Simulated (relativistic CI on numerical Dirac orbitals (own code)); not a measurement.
**One change at a time: Cf XXX**

Base calculation: Dirac-Coulomb-Breit CI, orbitals from a KLI potential per configuration, QED by a radiative potential, unscaled Slater integrals.

Configuration list (outside the closed core [Kr] 4d10 4f14): 5s2 5p6 5d, 5s2 5p6 5f, 5s2 5p5 5d2, 5s2 5p6 6s, 5s2 5p6 5g, 5s 5p6 5d2, 5s2 5p5 5d 5f, 5s2 5p6 6p, 5s2 5p5 5d 5g, 5s 5p6 5d 5f, 5s2 5p6 6d, 5s2 5p5 5d 6s, 5p6 5d3, 5p5 5d4, 5p5 5d3 5f. Double excitations out of closed p, d and f shells are left out; levels of such configurations are missing from the list, as are those of other unlisted configurations, and high levels can miss mixing partners. These lack a partner that the ground configuration has and come out too high: 5s2 5p5 5d 5g, 5s2 5p5 5d 6s.

The lowest level and the first level of each name with at least 55 % of one term (blank where a level has no safe partner in the second run):

| Level | Base (cm⁻¹) | Shift (cm⁻¹) |
| --- | --- | --- |
| 5s2 5p6 5d 2D_3/2 | 0 | 0 |
| 5s2 5p6 5d 2D_5/2 | 140538 | +38 |
| 5s2 5p5 5d2 4D°_1/2 | 947475 | +4561 |
| 5s2 5p5 5d2 4G°_9/2 | 1086201 | +3746 |
| 5s2 5p5 5d2 2H°_11/2 | 1109427 | +1758 |
| 5s2 5p5 5d2 2G°_9/2 | 1154857 | -2968 |
| 5s2 5p5 5d2 2F°_5/2 | 1196391 | -1969 |
| 5s2 5p5 5d2 4G°_11/2 | 1227353 | +3221 |
| 5s2 5p5 5d2 2P°_1/2 | 1260290 | -10190 |
| 5s2 5p6 5f 2F°_5/2 | 1436647 | -8778 |
| 5s2 5p6 5f 2F°_7/2 | 1448954 | -5637 |
| 5s2 5p6 6s 2S_1/2 | 1573258 | -1846 |
| 5s2 5p6 6p 2P°_1/2 | 1864847 | -2389 |
| 5s2 5p6 6p 2P°_3/2 | 2210724 | -815 |
| 5s2 5p5 5d 5f 4G_5/2 | 2255419 | +9908 |
| 5s2 5p5 5d 5f 4G_7/2 | 2290716 | +7315 |
| 5s2 5p5 5d 5f 4D_1/2 | 2315221 | +4456 |

At this charge energies of transitions that change n are usually good to better than 1 %, and those within a shell (Δn = 0) to a few per cent.

(1) One thing was changed in a second run, which moved the levels as shown. Which?
A. configuration mixing switched off
B. valence Slater integrals scaled by 0.9
C. QED terms removed
D. only the first 3 configurations
E. Breit term removed
F. one mean potential for all configurations

## Answers

(1) B. Valence Slater integrals scaled by 0.9. Scaling acts on the splittings between terms and on the mixing, and leaves the fine structure of pure LS terms nearly alone; in jj coupling it moves the levels of one term differently.

LS names give the leading component of a level, which can be under half, so a name can repeat, a term be missing and a line seem to break the LS rules.

Time and hardware: two timed runs behind this needed 2.1 s of wall time each, on one thread of Arm Neoverse V2. The hosts were shared, so the times are rough.
